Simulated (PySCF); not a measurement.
From computed data to an observable: oscillator strength and radiative lifetime

Al2(mu-Cl)2(Me)4 (C₄H₁₂Al₂Cl₂), SMILES [CH3][Al]([CH3])[Cl].[CH3][Al]([CH3])[Cl] (of the two monomers; the molecule is their bridged dimer), neutral, multiplicity 1.

Geometry optimised at PBE0-D3(BJ)/def2-SVP. The isomer is the one that the SMILES or the coordinates give; other isomers of the formula were not compared.

PySCF 2.14.0 with TDA-PBE/def2-SVP puts the first singlet state with f over 0.02 at 6.50 eV (vertical), with the transition dipole (0.000, 0.000, -0.872) in atomic units.

### Question
Find the oscillator strength, the wavelength and the radiative lifetime that this transition would have in vacuum if emission retraced absorption.

### Answer

|μ|² = 0.7604 au, so |μ| = 2.22 D. ΔE = 6.50/27.211 = 0.2389 hartree. f = (2/3) ΔE |μ|² = 0.121 (the program prints 0.121).
λ = 1239.84/6.50 = 191 nm; ν = 52426 cm⁻¹.
Einstein's coefficient A = 0.6670 ν² f s⁻¹ (ν in cm⁻¹) = 2.2e8 s⁻¹, so τ = 1/A = 4.5 ns. This state is S3; the lower singlets have f = 0.000, 0.000. The figure is the radiative limit of this one transition; relaxation, internal conversion, crossing to triplets and a medium change what is measured.
